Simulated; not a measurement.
A set of 12 reactions (redistribution), with CCSD(T)/CBS values in kJ/mol:

```tsv
reaction	ΔE
`[SiH3][SiH2][SiH2][SiH2][GeH2][SiH3]` + `S[CH2][GeH3]` → `[SiH3][GeH2][CH2]S` + `[SiH3][SiH2][SiH2][SiH2][GeH3]`	6.5
`C[S][AlH][OH]` + `FC[SiH](F)[AlH2]` → `C[S][AlH][CH2]F` + `O[SiH](F)[AlH2]`	33.7
`[F][W]([F])([F])(=[S])[Cl]` + `[NH]=[Mo](=[NH])([OH])[Cl]` → `[OH][W]([F])([F])(=[S])[Cl]` + `[NH]=[Mo](=[NH])([F])[Cl]`	54.6
`CB(C)CCl` + `[CH3][SnH]([F])[SH]` → `CB(C)S` + `[CH3][SnH]([F])[CH2]Cl`	1.2
`[SiH3][SbH2]` + `[NH2][Al]([OH])[OH]` → `[OH][SbH][SiH3]` + `[NH2][AlH][OH]`	144.4
`[O]=[Mo]([F])([F])([F])[F]` + `C[S][Mg][Cl]` → `[O]=[Mo]([F])([F])([F])[Cl]` + `C[S][Mg][F]`	-46.8
`C#C[SiH2][GeH3]` + `CO[SiH](O)F` → `O[SiH2][GeH3]` + `C#C[SiH](F)OC`	33.7
`C[O][GeH2][CH3]` + `BCC#CF` → `[CH3][GeH2][C]#CF` + `BCOC`	59.3
`[F][GaH][SH]` + `C[Se]B(F)Cl` → `C[Se][GaH][F]` + `FB(S)Cl`	-11.3
`O[SiH](I)[SiH2]F` + `CN(C)[SiH](O)O` → `CN([SiH2]F)[SiH](O)O` + `C[SiH](O)I`	-169.7
`FB(Cl)Cl` + `Cl[SiH2]B1CN1` → `ClB(Cl)B1CN1` + `F[SiH2]Cl`	-14.7
`N[SiH2][CH2][GeH3]` + `C[SiH](O)S` → `O[SiH](S)[GeH3]` + `CC[SiH2]N`	51.0
```

Program: an electronic-structure code. Geometries: PBE0-D4/def2-TZVP. ΔE: electronic, gas phase. CBS: MP2 limit from def2 TZ/QZ plus the TZ coupled-cluster correction, frozen cores. This one scheme is used for every species. DFT in def2-TZVPP. B3LYP here is the variant with VWN-RPA as its local correlation; programs differ in this. Elements past krypton have def2 core potentials. For Ga, Ge, I, Mg, Mo, Sb, Se, Sn, W outer-core shells are correlated without core-valence functions, which leaves a few kJ/mol of doubt a bond. Scalar relativity is left out up to krypton. Each species was taken in one conformer, which may not be the lowest.

**Question.** Give the mean, mean absolute and largest difference (level minus CCSD(T)/CBS, kJ/mol) for: PBE-D4, PBE0-D4, B3LYP-D4, ωB97X-V, r2SCAN, PBE0, B3LYP, MP2/def2-TZVPP, SCS-MP2/def2-TZVPP, CCSD(T)/def2-TZVPP, HF/def2-QZVPP, MP2/def2-QZVPP, HF/CBS(def2), CCSD/CBS(def2). (Estimate.)

**Answer.** Computed: 
```
             level  mean  mean absolute  largest
            PBE-D4   0.5            6.0     23.2
           PBE0-D4   1.8            4.4     15.0
          B3LYP-D4   0.6            3.7      9.5
           ωB97X-V   1.5            3.9      9.7
            r2SCAN   1.7            4.0      8.6
              PBE0   1.6            5.1     16.5
             B3LYP   0.3            4.9     12.5
    MP2/def2-TZVPP   0.4            3.6      9.7
SCS-MP2/def2-TZVPP   0.2            2.7      7.8
CCSD(T)/def2-TZVPP   0.9            2.5      6.7
     HF/def2-QZVPP   2.5            5.2     18.4
    MP2/def2-QZVPP  -0.3            3.5    -10.0
      HF/CBS(def2)   2.4            5.2     18.5
    CCSD/CBS(def2)   0.6            1.2      4.9
```

The largest T1 diagnostic in the set is 0.024, for `[O]=[Mo]([F])([F])([F])[Cl]` (customary mark 0.02).

CCSD(T)/CBS is a level of theory with its own doubt, and the functionals carry their triple-zeta basis error, so these figures describe this set and don't rank the functionals.

Wall times of runs on species here (4 to 20 atoms): PBE-D4/def2-TZVPP single point (48 runs), 0.85 to 19 s each on 2 to 4 threads, plus one NVIDIA H100 GPU for 4 of the runs; B3LYP-D4/def2-TZVPP single point (48 runs), 1.3 to 29 s each on 2 to 4 threads, plus one NVIDIA H100 GPU for 4 of the runs; wB97X-V/def2-TZVPP single point (48 runs), 2.3 to 39 s each on 2 to 4 threads, plus one NVIDIA H100 GPU for 4 of the runs; MP2/def2-QZVPP single point (43 runs), 4.3 to 72 s each on 2 to 4 threads, plus one NVIDIA H100 GPU for 5 of the runs; PBE0-D4/def2-TZVP relaxation (48 runs), 5 s to 3.2 min each on 2 to 4 threads, plus one NVIDIA H100 GPU for 5 of the runs; CCSD(T)/def2-TZVPP single point (48 runs), 3.9 s to 9.9 min each on 2 to 4 threads, plus one NVIDIA H100 GPU for 6 of the runs. They ran on various AMD EPYC, Arm Neoverse and Intel Xeon processors (where recorded). Some hosts and some GPUs were shared, and the program was a development build.
